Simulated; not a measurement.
Species: Pa25+. Configuration: [Kr] 4d10 4f14 5s2 5p4 (the NIST ground configuration).

Calculated with a radial shooting solver on a logarithmic mesh with Libxc functionals: Dirac Kohn-Sham, PBE, spin-unpolarised, spherical densities, point nucleus; open shells are shared between the two j in proportion to 2j + 1.

Energy parts (hartree):
part                       energy
total                 -27053.5579
kinetic                33055.0559
electron-nucleus      -68192.9814
Hartree                 8529.1289
exchange-correlation    -444.7613

Orbitals (lengths in bohr, moments of r in powers of bohr; r(max) is where P^2 peaks):
orbital	occ.	eigenvalue (hartree)	r(max)	<r^2>	<r>	<1/r>
1s1/2	2	-4168.759	0.008271	0.0002695	0.01386	120.7
2s1/2	2	-794.3216	0.04932	0.003978	0.05743	30.42
2p1/2	2	-766.3762	0.03531	0.002749	0.04659	30.30
2p3/2	4	-633.0040	0.04412	0.003915	0.05668	22.51
3s1/2	2	-216.7107	0.1391	0.02570	0.1494	11.08
3p1/2	2	-204.0723	0.1289	0.02312	0.1404	10.97
3p3/2	4	-173.3631	0.1463	0.02924	0.1586	8.915
3d3/2	4	-153.3914	0.1126	0.02195	0.1368	8.819
3d5/2	6	-147.1173	0.1173	0.02358	0.1421	8.399
4s1/2	2	-71.25880	0.3092	0.1185	0.3239	4.769
4p1/2	2	-65.57849	0.3052	0.1182	0.3222	4.656
4p3/2	4	-57.51103	0.3389	0.1450	0.3574	3.952
4d3/2	4	-48.46360	0.3264	0.1437	0.3534	3.779
4d5/2	6	-46.95881	0.3360	0.1520	0.3637	3.634
4f5/2	6	-35.08007	0.2852	0.1425	0.3500	3.383
4f7/2	8	-34.68234	0.2894	0.1463	0.3549	3.330
5s1/2	2	-31.28054	0.6260	0.4568	0.6404	2.261
5p1/2	1.33333	-28.93534	0.6397	0.4822	0.6569	2.175
5p3/2	2.66667	-26.59627	0.6981	0.5659	0.7120	1.939
5d3/2	0	-22.94348	0.7301	0.6315	0.7498	1.802
5d5/2	0	-22.51687	0.7464	0.6569	0.7649	1.757
6s1/2	0	-17.74899	1.116	1.316	1.089	1.312
6p1/2	0	-16.65457	1.154	1.405	1.123	1.266
6p3/2	0	-15.65077	1.233	1.585	1.193	1.165

The highest occupied level is 5p3/2 at -723.72 eV. The density falls to 0.001 e/bohr^3 at r = 1.54 bohr.

Run on one thread of a shared host, so times are rough (AMD EPYC 7R43 64-Core Processor): 0.14 s of CPU time, 0.14 s wall, 14 iterations on 2476 mesh points.
